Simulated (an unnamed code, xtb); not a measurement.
**Relative energy of two structures of C2H7GeNa**

We compare I, `C[CH2][GeH2][Na]`, a singlet, with II, a singlet given by its coordinates. Both are isolated molecules in the gas phase, relaxed with PBE0-D3(BJ)/def2-SVP; the shapes shown needn't be the lowest conformers.

I (Å):

```yaml
atoms:
  - { symbol: C, position_ang: [1.4764, -2.1334, -1.9946] }
  - { symbol: C, position_ang: [1.2531, -2.2061, -0.4915] }
  - { symbol: Ge, position_ang: [-0.6581, -2.0147, 0.0639] }
  - { symbol: Na, position_ang: [-1.2631, -2.1121, 2.7589] }
  - { symbol: H, position_ang: [1.1284, -1.1714, -2.4041] }
  - { symbol: H, position_ang: [0.9180, -2.9247, -2.5203] }
  - { symbol: H, position_ang: [2.5415, -2.2432, -2.2671] }
  - { symbol: H, position_ang: [1.6189, -3.1663, -0.0892] }
  - { symbol: H, position_ang: [1.8279, -1.4193, 0.0263] }
  - { symbol: H, position_ang: [-1.1026, -0.6964, -0.6609] }
  - { symbol: H, position_ang: [-1.3866, -3.0933, -0.8119] }
```

II (Å):

```xyz
11

C    -2.0528    1.2841    1.4687
C    -1.1088    0.2174    0.9237
Ge   -1.7217   -1.5106   -0.0156
Na   -4.1645   -0.2027    0.6243
H    -2.6744    1.7367    0.6693
H    -1.5285    2.1373    1.9370
H    -2.7147    0.8859    2.2647
H    -0.4640   -0.1378    1.7464
H    -0.4236    0.6893    0.1980
H    -2.8880   -1.8713    1.1097
H    -2.8368   -0.7516   -0.9835
```

Close contacts (Å): C1–C2 1.53, C1–Na4 2.72, C2–Ge3 2.06, Ge3–Na4 2.84, C1–H5 1.11, C1–H6 1.11, C1–H7 1.11, C2–H8 1.10, C2–H9 1.10, Ge3–H10 1.66, Ge3–H11 1.66, Na4–H10 2.16, Na4–H11 2.16.

**Question.** Estimate which is lower in electronic energy at CCSD(T)/def2-SVP + ΔMP2/def2-TZVPP, and by roughly how much.

**Answer.** The CCSD(T)/def2-SVP + ΔMP2/def2-TZVPP calculation puts structure I lower, by 2.8 kcal/mol.

The same difference at several levels:

| level | geometry | E(II) − E(I) (kcal/mol) | departure from the last row (kcal/mol) | job, with rough time for the two |
| --- | --- | --- | --- | --- |
| PBE0-D3(BJ)/def2-SVP | PBE0-D3(BJ)/def2-SVP | +3.4 | +0.6 | optimisation, 46 s |
| HF/def2-SVP | PBE0-D3(BJ)/def2-SVP | +6.5 | +3.7 | part of the CCSD(T) run |
| MP2/def2-SVP | PBE0-D3(BJ)/def2-SVP | +5.3 | +2.5 | part of the CCSD(T) run |
| CCSD(T)/def2-SVP | PBE0-D3(BJ)/def2-SVP | +4.1 | +1.3 | single point |
| CCSD(T)/def2-SVP + ΔMP2/def2-TZVPP | PBE0-D3(BJ)/def2-SVP | +2.8 |  | single point, 54 s |

The levels shown agree on the order. The largest departure from CCSD(T)/def2-SVP + ΔMP2/def2-TZVPP is that of HF/def2-SVP, 3.7 kcal/mol. Levels run at GFN2-xTB geometries aren't shown. The last row adds to CCSD(T) the change of the MP2 difference between the two basis sets, here −1.3 kcal/mol.

With harmonic frequencies from PBE0-D3(BJ)/def2-SVP (ideal gas, rigid rotor, one conformer each, 298.15 K, 1 atm): the zero-point term adds −0.5 kcal/mol; ΔH is +1.9 and ΔG +3.1 kcal/mol.

The correlated steps freeze 12 core orbitals; the filled d shell of Ge is correlated; the last core shell of Na is correlated, in a basis made for valence electrons. Programs: unnamed code; the last row on 2 threads of Arm Neoverse V1 on a shared host.

Timing: 14 timed runs behind this (inputs of 11 atoms), on 2 threads of Arm Neoverse V1. The machines were shared with other jobs. The unnamed code was a development build.
